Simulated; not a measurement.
Species: Hs3+. Configuration: [Rn] 5f14 6d3.75 7s1 7d0.25 (fractional occupations, a model configuration).

Calculated with a radial shooting solver on a logarithmic mesh with Libxc functionals: Dirac Kohn-Sham, LDA (Slater exchange, Perdew-Wang correlation), spin-unpolarised, spherical densities, finite nucleus; open shells fill j = l - 1/2 first; Fermi nuclear charge, rms radius 5.97 fm (estimated from 0.836 A^(1/3) + 0.57 fm).

Energy parts (eV):
| part | energy |
|---|---|
| total | -1165696.56 |
| kinetic | 1599658.21 |
| electron-nucleus | -3166082.38 |
| Hartree | 417896.62 |
| exchange-correlation | -17169.01 |

Orbitals (lengths in bohr, moments of r in powers of bohr):
orbital,occ.,eigenvalue (eV),<r>,<r^2>,small-component weight
1s1/2,2,-173383.0,0.01053,0.0001603,1.87e-01
2s1/2,2,-34631.99,0.04322,0.002292,4.58e-02
2p1/2,2,-33693.11,0.03388,0.001499,4.64e-02
2p3/2,4,-24870.73,0.04655,0.002648,3.59e-02
3s1/2,2,-9199.487,0.1139,0.01505,1.60e-02
3p1/2,2,-8743.809,0.1057,0.01320,1.61e-02
3p3/2,4,-6629.038,0.1283,0.01918,1.30e-02
3d3/2,4,-5910.045,0.1095,0.01409,1.29e-02
3d5/2,6,-5531.859,0.1158,0.01562,1.22e-02
4s1/2,2,-2588.560,0.2448,0.06790,6.18e-03
4p1/2,2,-2368.453,0.2405,0.06612,6.11e-03
4p3/2,4,-1774.819,0.2824,0.09067,4.91e-03
4d3/2,4,-1429.462,0.2743,0.08666,4.68e-03
4d5/2,6,-1329.896,0.2857,0.09379,4.43e-03
4f5/2,6,-875.1688,0.2655,0.08154,4.08e-03
4f7/2,8,-846.3328,0.2709,0.08470,3.97e-03
5s1/2,2,-666.0159,0.4879,0.2666,2.29e-03
5p1/2,2,-569.7422,0.4976,0.2785,2.18e-03
5p3/2,4,-404.2768,0.5824,0.3809,1.70e-03
5d3/2,4,-263.5957,0.6223,0.4395,1.46e-03
5d5/2,6,-239.7284,0.6491,0.4779,1.36e-03
5f5/2,6,-77.4681,0.7919,0.7362,9.15e-04
5f7/2,8,-72.9546,0.8123,0.7754,8.75e-04
6s1/2,2,-136.5616,1.026,1.174,6.26e-04
6p1/2,2,-104.0445,1.108,1.373,5.36e-04
6p3/2,4,-72.9567,1.344,2.023,3.66e-04
6d3/2,3.75,-36.5872,1.751,3.484,2.08e-04
6d5/2,0,-34.0587,1.848,3.877,1.86e-04
6f5/2,0,-11.6557,3.902,17.35,3.51e-05
6f7/2,0,-11.5643,3.952,17.77,3.46e-05
7s1/2,1,-34.3813,2.372,6.248,1.22e-04
7p1/2,0,-26.5827,2.708,8.159,9.45e-05
7p3/2,0,-21.7924,3.201,11.39,7.14e-05
7d3/2,0.25,-13.5532,4.368,21.29,4.29e-05
7d5/2,0,-13.1008,4.518,22.78,4.08e-05

The highest occupied level is 7d3/2 at -13.553 eV. The configuration is held as typed, so some empty levels lie below it. Summed over all electrons, <r^2> = 58.69 bohr^2, which gives a Langevin (diamagnetic) susceptibility term of -46.5 x 10^-6 cm^3/mol. The electron density at the nucleus is 2.448e+07 e/bohr^3.

Run on one thread of a shared host, so times are rough (Arm Neoverse N1): 0.31 s of CPU time, 0.31 s wall, 15 iterations on 2297 mesh points.
